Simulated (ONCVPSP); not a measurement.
## Transferability test, ONCV potential for Pu (Z = 94)

| Property | Result |
| --- | --- |
| Element | plutonium |
| Generator | ONCVPSP 4.0.1 |
| Type | optimised norm-conserving Vanderbilt (ONCV) |
| Functional | PBEsol |
| Relativity | scalar-relativistic |
| Frozen core | [Xe] 4f14 5d10 6s2 |
| Valence charge | 14 |
| Reference configuration | 5f6 6p6 7s2 |
| Partial waves | 7s: rc 3.35 bohr, ncon 4, nbas 9, qcut 1.7 1/bohr, 2 projectors, debl 3 Ha; 6p: rc 2.90 bohr, ncon 4, nbas 8, qcut 5.3 1/bohr, 1 projector; d scattering state at 0.1 Ha: rc 3.60 bohr, ncon 4, nbas 9, qcut 3.1 1/bohr, 2 projectors, debl 2 Ha; 5f: rc 1.75 bohr, ncon 3, nbas 8, qcut 10.5 1/bohr, 1 projector |
| Local potential | polynomial inside 1.20 bohr (lpopt 2, dvloc0 0 Ha) |
| Core correction | Teter function, fcfact 1.75, rcfact 1.8 |

In the d channel the program set the typed energies aside and used -0.049, 1.951 Ha.

Energies are relative to the spin-unpolarised reference configuration 5f6 6p6 7s2; without spin polarisation the order of configurations can differ from experiment. Not all tests gave a result: 1 of 4 tests not solved or not reliable.

```
valence configuration  charge  ΔE all-electron (eV)  error AE − PS (meV)
          5f6 6p6 7s1      +1                 6.357                 -9.2
          5f6 6p6 7s0      +2                18.006                  -57
      5f5 6p6 6d1 7s2       0                 1.823                  +54
```

Note: ghosts flagged at negative energy: s at -68.9 eV; GHOST(+) flagged for d at 42.3 eV, s at 68.4 eV. A true bound ghost makes a file unfit for plane-wave use.

The ONCVPSP run behind this took 9.1 s (wall time) on one thread (processor not recorded).
